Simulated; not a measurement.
[closo-1-CB4 (H on C)]- (CH₅B₄⁻) was relaxed with PBE-D4 (def2-SVPD) in these states: charge -1 singlet, neutral doublet. The geometries follow in no particular order.

A:

```
atom    x (Å)    y (Å)    z (Å)
  B1  -0.8477   0.1745   0.6623
  B2   0.1142   0.1580  -1.0724
  C3  -0.6653  -0.9513  -0.3606
  B4   0.6451   1.0593   0.3473
  B5   0.7109  -0.6148   0.4012
  H6  -1.7791   0.5744   1.3086
  H7   0.1727   0.5397  -2.2110
  H8  -1.2039  -1.8561  -0.6496
  H9   1.2024   2.0745   0.6475
 H10   1.6507  -1.1581   0.9266
```

B:

Cartesian coordinates in Å:
```
B -0.807 0.253 -0.630
B 0.986 0.243 -0.283
C 0.105 -1.017 -0.572
B -0.116 1.121 0.631
B -0.175 -0.537 0.890
H -1.730 0.484 -1.390
H 2.128 0.462 -0.644
H 0.203 -1.966 -1.107
H -0.224 2.173 1.224
H -0.370 -1.218 1.881
```

Question: Judge from the bond lengths which geometry belongs to which state (an estimate).

Answer: A is the neutral doublet (B1–B2 1.984 Å, B1–B4 1.764 Å, B2–B4 1.764 Å); B is the charge -1 singlet (B1–B2 1.826 Å, B1–B4 1.680 Å, B2–B4 1.679 Å).

Of two timed runs behind this (PBE-D4/def2-SVPD relaxation; inputs of 10 atoms), the shorter took 4.5 s of wall time and the longer 10 s, on 4 threads of Arm Neoverse V1. The hosts were shared with other jobs. The program was a development build.
